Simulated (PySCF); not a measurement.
Geometries of 3 isomers of C3H10Si2, from PBE0-D3(BJ)/def2-SVP geometry optimisation, gas phase (PySCF 2.14.0). One conformer each, no zero-point energy, no frequencies.

Problem. Which isomer lies lowest at this level?
A.
```xyz
15
angstrom
C      2.034   -0.692   -0.232
Si     0.690    0.337    0.578
C     -0.758   -0.699    1.264
Si    -1.873    0.124   -0.042
C     -0.451    1.224   -0.668
H      2.578   -1.290    0.517
H      2.762   -0.051   -0.753
H      1.598   -1.384   -0.969
H      1.286    1.263    1.595
H     -0.641   -1.790    1.172
H     -1.038   -0.472    2.304
H     -3.029    0.883    0.531
H     -2.392   -0.830   -1.073
H     -0.181    1.093   -1.727
H     -0.594    2.299   -0.482
```
B.
```xyz
15
angstrom
C      2.005   -0.524   -0.313
C      0.735    0.025    0.319
Si    -0.832   -1.036    0.576
C     -1.932    0.478    0.237
Si    -0.405    1.272   -0.573
H      2.758    0.264   -0.475
H      1.797   -0.981   -1.294
H      2.476   -1.299    0.313
H      0.953    0.476    1.308
H     -0.970   -2.068   -0.500
H     -0.990   -1.709    1.905
H     -2.842    0.348   -0.364
H     -2.201    0.994    1.174
H     -0.167    2.726   -0.303
H     -0.393    1.051   -2.054
```
C.
```xyz
15
angstrom
C     -1.866   -1.736   -0.399
C     -1.119   -0.933    0.367
Si    -0.043    0.450   -0.297
C     -0.399    2.079    0.580
Si     2.214   -0.124    0.025
H     -1.908   -1.618   -1.488
H     -2.471   -2.548    0.022
H     -1.122   -1.107    1.452
H     -0.304    0.576   -1.768
H     -1.449    2.379    0.440
H      0.245    2.883    0.191
H     -0.208    1.986    1.661
H      2.480   -0.330    1.486
H      2.570   -1.386   -0.697
H      3.121    0.967   -0.457
```

Solution. A. That is `C[SiH]1C[SiH2]C1`, 11.3 kcal/mol below the next.

| SMILES | atoms numbered as above | E (Eh) | relative (kcal/mol) | relative (kJ/mol) | dipole (D) |
| --- | --- | --- | --- | --- | --- |
| C[SiH]1C[SiH2]C1 | [CH3:1][SiH:2]1[CH2:3][SiH2:4][CH2:5]1 | -698.68803 | 0.0 | 0.0 | 0.78 |
| CC1[SiH2]C[SiH2]1 | [CH3:1][CH:2]1[SiH2:3][CH2:4][SiH2:5]1 | -698.67008 | 11.3 | 47.1 | 0.51 |
| C=C[Si@@H](C)[SiH3] | [CH2:1]=[CH:2][Si@@H:3]([CH3:4])[SiH3:5] | -698.64651 | 26.1 | 109.0 | 1.06 |

As drawn, the lowest has a four-membered ring, which the highest lacks; the highest has an Si–Si bond and a C=C bond outside aromatic rings, which the lowest lacks.

Run times: 3 timed runs behind this (PBE0-D3(BJ)/def2-SVP geometry optimisation; inputs of 15 atoms) needed 29 to 76 s of wall time each, on one thread of various AMD EPYC, Arm Neoverse and Intel Xeon processors. The hosts were shared with other jobs, which can slow a run.
